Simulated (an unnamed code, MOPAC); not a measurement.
System: C$_{4}$H$_{9}$O, charge 1, multiplicity 1. SMILES: CC(C)C=[OH+]

Atoms: C1, C2, C3, C4, O5, H6, H7, H8, H9, H10, H11, H12, H13, H14. Bonds: C1-C2, C1-H6, C1-H7, C1-H8, C2-C3, C2-C4, C2-H9, C3-H10, C3-H11, C3-H12, C4-O5, C4-H13, O5-H14.

Bond lengths (Å) and angles (degrees) optimised at MNDO with MOPAC; HF/6-31G* with the unnamed code; B3LYP/LANL2DZ with the unnamed code, each started from the B3LYP-D3(BJ)/def2-TZVP structure (unnamed code) of the last column. A row stands for all coordinates that are equal there; 13 of 31 kinds are shown. 6-31G* holds six Cartesian d functions. No wavenumbers were computed at MNDO, B3LYP/LANL2DZ, so these may be saddle points.

```csv
coordinate,MNDO,HF/6-31G*,B3LYP/LANL2DZ,B3LYP-D3(BJ)/def2-TZVP
C1-C2,1.552,1.529,1.537,1.522
C1-H6,1.108,1.083,1.095,1.090
C1-H8,1.108,1.082,1.094,1.088
C2-C3,1.552,1.558,1.602,1.577
C2-C4,1.522,1.472,1.461,1.445
C2-H9,1.121,1.090,1.104,1.100
C3-H10,1.108,1.083,1.094,1.089
C4-O5,1.285,1.249,1.302,1.269
C1-C2-C3,113.0,113.3,112.6,113.2
C1-C2-C4,112.3,114.1,116.0,115.8
C3-C2-C4,112.1,106.3,104.4,104.3
C2-C4-O5,120.9,121.5,120.5,121.1
C2-C1-H6,112.2,111.4,111.6,111.3
```

Mean signed difference of all 13 bond lengths from B3LYP-D3(BJ)/def2-TZVP: MNDO 0.018 Å, HF/6-31G* -0.006 Å, B3LYP/LANL2DZ 0.011 Å.
